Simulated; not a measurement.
Consider the formal exchange of groups at the Si–Si bond: `B[SiH](C)[SiH3]` + `N#COCO` → `B[SiH](C)CO` + `N#CO[SiH3]`.

Isolated molecules relaxed with PBE0-D4/def2-TZVP; ΔE leaves out vibrations. CCSD(T)/CBS adds triple-zeta CCSD(T) − MP2 to the extrapolated MP2 energy (def2 sets, frozen cores). Functionals use def2-TZVPP. HSE06 is defined as in plane-wave codes. Each species was taken in one conformer, which may not be the lowest.

(1) Is it downhill or uphill in electronic energy at CCSD(T)/CBS, and by how much? (Estimate.)

(2) What do these levels give: PBE-D4, r2SCAN0-D4, HSE06-D4, revPBE, BHLYP, CAM-B3LYP? (An estimate is asked.)

Largest T1 diagnostic among the species: 0.014.

Results:

(1) The program gave: Downhill: ΔE = -107.5 kJ/mol.

(2) The calculation gave: PBE-D4 -75.4, r2SCAN0-D4 -94.8, HSE06-D4 -83.6, revPBE -74.2, BHLYP -109.3, CAM-B3LYP -105.9 kJ/mol.

At CCSD(T), def2-SVP lies +26.0 kJ/mol from the extrapolated value and def2-TZVPP +5.4 kJ/mol. From PBE to PBE0 (25 % exact exchange), in def2-TZVPP and without D4, ΔE moves by −8.8 kJ/mol. Leaving LDA and LC-ωPBE aside and taking each functional with its dispersion term where it has one, the values, not all of them listed here, spread over 33.3 kJ/mol, from BHLYP-D4 to PBE-D4.

Wall-clock times of runs on species here (7 to 14 atoms): PBE-D4/def2-TZVPP single point (4 runs), 2.1 to 2.8 s each; PBE0-D4/def2-TZVP vibrational analysis (4 runs), 74 s to 2.6 min each. They ran on 2 to 4 threads of AMD EPYC 9B14 or Arm Neoverse V1. The hosts were shared, so the times are rough. The program was a development build.
